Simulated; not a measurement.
The gradient vanishes at this geometry of ReH4.

```xyz
5

Re    -0.0006     0.0003     0.0013
H      1.5694     0.4658    -0.4093
H      0.3273     1.2780     1.0568
H     -1.3294    -0.1972    -1.0220
H     -0.5667    -1.5471     0.3731
```
Charge 0, spin multiplicity 4.

A frequency calculation with B3LYP (VWN5)/def2-TZVP with def2 ECPs, unrestricted as run follows. What does it show?

Minimum. Modes (cm⁻¹): 390, 390, 485, 592, 874, 1932, 1932, 1965, 2028. No other multiplicity that converged ends lower. At this point <S²> = 3.77.  Spin–orbit coupling is left out, which matters for heavy atoms.
